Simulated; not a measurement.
At66+, configuration [Ar] 3d1 (the NIST ground configuration).

Calculated with a radial shooting solver on a logarithmic mesh with Libxc functionals: non-relativistic Kohn-Sham, LDA (Slater exchange, Perdew-Wang correlation), spin-unpolarised, spherical densities, point nucleus; relativity is left out, which matters for an element this heavy.

Energy parts (eV):
total: -447693.97
kinetic: 447639.58
electron-nucleus: -937338.13
Hartree: 47016.09
exchange-correlation: -5011.50

Orbitals (lengths in bohr, moments of r in powers of bohr; <r^-3> diverges for s and p1/2):
| orbital | occ. | eigenvalue (eV) | <r> | <1/r> | <r^-3> |
|---|---|---|---|---|---|
| 1s | 2 | -90251.86 | 0.01781 | 84.41 | - |
| 2s | 2 | -19461.12 | 0.07409 | 20.13 | - |
| 2p | 6 | -19001.32 | 0.06252 | 20.13 | 22280 |
| 3s | 2 | -7832.185 | 0.1754 | 8.421 | - |
| 3p | 6 | -7647.051 | 0.1653 | 8.382 | 5768 |
| 3d | 1 | -7349.709 | 0.1419 | 8.285 | 1055 |

The highest occupied level is 3d at -7349.7 eV. Virial ratio -V/T = 2.00012.

The calculation behind this took 0.06 s (wall time) on one thread (processor not recorded).
